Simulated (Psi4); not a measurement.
C$_{4}$F$_{5}$, charge -1, singlet, geometry from GFN2-xTB of the parent state (a state made from the parent by changing its charge) (a gas-phase anion, which may not be bound at this level); Psi4 with M06-2X/6-311G**.

Here is a job for Psi4.
```
memory 2 GB

molecule mol {
-1 1
F    -0.105085    2.298875    0.458420
C     0.066113    1.023639    0.184984
C     1.141268    0.208469   -0.153520
F     2.419476    0.441951   -0.325461
C     0.367972   -0.944347   -0.243376
F     0.586646   -2.210911   -0.523199
C    -0.892854   -0.163092    0.120104
F    -1.501143   -0.506483    1.269069
F    -1.854893   -0.106544   -0.817625
}

set {
  basis 6-311g**
  reference rks
}

energy('m06-2x')
print_variables()
```

Question: Predict the main parts of the log of this Psi4 run.

Answer: 
```
   => Loading Basis Set <=

    Name: 6-311G**
    Role: ORBITAL
    Keyword: BASIS

         ---------------------------------------------------------
                                   SCF
               by Justin Turney, Rob Parrish, Andy Simmonett
                          and Daniel G. A. Smith
                              RKS Reference
         ---------------------------------------------------------

  ==> Geometry <==

    Molecular point group: c1
    Full point group: C1

    Geometry (in Angstrom), charge = -1, multiplicity = 1:

       Center              X                  Y                   Z               Mass
    ------------   -----------------  -----------------  -----------------  -----------------
         F           -0.101908134228     2.299455223191     0.457992827428    18.998403162730
         C            0.069289865772     1.024219223191     0.184556827428    12.000000000000
         C            1.144444865772     0.209049223191    -0.153947172572    12.000000000000
         F            2.422652865772     0.442531223191    -0.325888172572    18.998403162730
         C            0.371148865772    -0.943766776809    -0.243803172572    12.000000000000
         F            0.589822865772    -2.210330776809    -0.523626172572    18.998403162730
         C           -0.889677134228    -0.162511776809     0.119676827428    12.000000000000
         F           -1.497966134228    -0.505902776809     1.268641827428    18.998403162730
         F           -1.851716134228    -0.105963776809    -0.818052172572    18.998403162730

  Running in c1 symmetry.

  Rotational constants: A =      0.06111  B =      0.05554  C =      0.03432 [cm^-1]
  Rotational constants: A =   1832.07393  B =   1665.17509  C =   1028.84733 [MHz]
  Nuclear repulsion =  465.461372266353749

  Charge       = -1
  Multiplicity = 1
  Electrons    = 70
  Nalpha       = 35
  Nbeta        = 35

  ==> Algorithm <==

  SCF Algorithm Type is DF.
  DIIS enabled.
  MOM disabled.
  Fractional occupation disabled.
  Guess Type is SAD.
  Energy threshold   = 1.00e-06
  Density threshold  = 1.00e-06
  Integral threshold = 1.00e-12

  ==> Primary Basis <==

  Basis Set: 6-311G**
    Blend: 6-311G**
    Number of shells: 72
    Number of basis functions: 162
    Number of Cartesian functions: 171
    Spherical Harmonics?: true
    Max angular momentum: 2

  ==> DFT Potential <==

   => LibXC <=

    Version 7.1.2
    S. Lehtola, C. Steigemann, M. J. T. Oliveira, and M. A. L. Marques,  SoftwareX 7, 1–5 (2018) (10.1016/j.softx.2017.11.002)

   => Composite Functional: M06-2X <=

    Hybrid M06-2X Meta-GGA XC Functional  (10.1007/s00214-007-0310-x)
    Y. Zhao and D. G. Truhlar,  Theor. Chem. Acc., 120, 215, 2008

    Deriv               =              1
    GGA                 =           TRUE
    Meta                =           TRUE

    Exchange Hybrid     =           TRUE
    MP2 Hybrid          =          FALSE

   => Exchange Functionals <=

    1.0000   XC_HYB_MGGA_X_M06_2X

   => Exact (HF) Exchange <=

    0.5400               HF

   => Correlation Functionals <=

    1.0000   XC_MGGA_C_M06_2X

   => LibXC Density Thresholds  <==

    XC_MGGA_C_M06_2X:  1.00E-12
    XC_HYB_MGGA_X_M06_2X:  1.00E-15

   => Molecular Quadrature <=

    Radial Scheme          =       TREUTLER
    Pruning Scheme         =           NONE
    Nuclear Scheme         =       TREUTLER

    Blocking Scheme        =         OCTREE
    BS radius alpha        =              1
    Pruning alpha          =              1
    Radial Points          =             75
    Spherical Points       =            302
    Total Points           =         191134
    Total Blocks           =           1472
    Max Points             =            256
    Max Functions          =            140
    Weights Tolerance      =       1.00E-15

   => Loading Basis Set <=

    Name: (6-311G** AUX)
    Role: JKFIT
    Keyword: DF_BASIS_SCF

  ==> Integral Setup <==

  SCF_SUBTYPE=INCORE selected. In-core MEM_DF algorithm will be used.
  Using in-core AOs.

  ==> MemDFJK: Density-Fitted J/K Matrices <==

    J tasked:                   Yes
    K tasked:                   Yes
    wK tasked:                   No
    Algorithm:                 Core
    Schwarz Cutoff:           1E-12
    Mask sparsity (%):      12.3152
    Fitting Condition:        1E-10

   => Auxiliary Basis Set <=

  Basis Set: (6-311G** AUX)
    Blend: CC-PVTZ-JKFIT
    Number of shells: 225
    Number of basis functions: 711
    Number of Cartesian functions: 864
    Spherical Harmonics?: true
    Max angular momentum: 4

  Minimum eigenvalue in the overlap matrix is 5.0756132023E-04.
  Reciprocal condition number of the overlap matrix is 8.6428456359E-05.
    Using symmetric orthogonalization.

  ==> Pre-Iterations <==

  SCF Guess: Superposition of Atomic Densities via on-the-fly atomic UHF (no occupation information).

   -------------------------
    Irrep   Nso     Nmo
   -------------------------
     A        162     162
   -------------------------
    Total     162     162
   -------------------------

  ==> Iterations <==

                           Total Energy        Delta E     RMS |[F,P]|

   @DF-RKS iter SAD:  -651.41680514437826   -6.51417e+02   0.00000e+00
   @DF-RKS iter   1:  -651.27081935988554    1.45986e-01   4.03929e-03 DIIS/ADIIS
   @DF-RKS iter   2:  -651.35964280544681   -8.88234e-02   2.91570e-03 DIIS/ADIIS
   @DF-RKS iter   3:  -651.44657731436371   -8.69345e-02   4.73173e-04 DIIS/ADIIS
   @DF-RKS iter   4:  -651.44828168229446   -1.70437e-03   1.47601e-04 DIIS/ADIIS
   @DF-RKS iter   5:  -651.44844622772962   -1.64545e-04   3.89934e-05 DIIS
   @DF-RKS iter   6:  -651.44845988108784   -1.36534e-05   1.32058e-05 DIIS
   @DF-RKS iter   7:  -651.44846161892974   -1.73784e-06   2.87953e-06 DIIS
   @DF-RKS iter   8:  -651.44846169038829   -7.14585e-08   1.17353e-06 DIIS
   @DF-RKS iter   9:  -651.44846170330140   -1.29131e-08   1.49826e-07 DIIS
  Energy and wave function converged.

  ==> Post-Iterations <==

   Electrons on quadrature grid:
      Ntotal   =   69.9999762753 ; deviation = -2.372e-05

    Orbital Energies [Eh]
    ---------------------

    Doubly Occupied:

[...]
    Virtual:

[...]
     162A     67.124441

    Final Occupation by Irrep:
              A
    DOCC [    35 ]
    NA   [    35 ]
    NB   [    35 ]

  @DF-RKS Final Energy:  -651.44846170330140

   => Energetics <=

    Nuclear Repulsion Energy =            465.4613722663537487
    One-Electron Energy =               -1842.4817085538434185
    Two-Electron Energy =                 761.2854235774816516
    DFT Exchange-Correlation Energy =     -35.7135489932933723
    Empirical Dispersion Energy =           0.0000000000000000
    VV10 Nonlocal Energy =                  0.0000000000000000
    Total Energy =                       -651.4484617033014047

Computation Completed

Properties will be evaluated at   0.000000,   0.000000,   0.000000 [a0]

Properties computed using the SCF density matrix

 Multipole Moments:

 ------------------------------------------------------------------------------------
     Multipole            Electronic (a.u.)      Nuclear  (a.u.)        Total (a.u.)
 ------------------------------------------------------------------------------------

 L = 1.  Multiply by 2.5417464519 to convert [e a0] to [Debye]
 Dipole X            :         -0.3437291            0.4142407            0.0705116
 Dipole Y            :         -0.0627862            0.0756673            0.0128810
 Dipole Z            :          0.0462366           -0.0557222           -0.0094856
 Magnitude           :                                                    0.0723034

 ------------------------------------------------------------------------------------

  Variable Map:
  ----------------------------------------------------------------------------
[...]
  Array Variable Map:
  ----------------------------------------------------------------------------
[...]
[...]
```
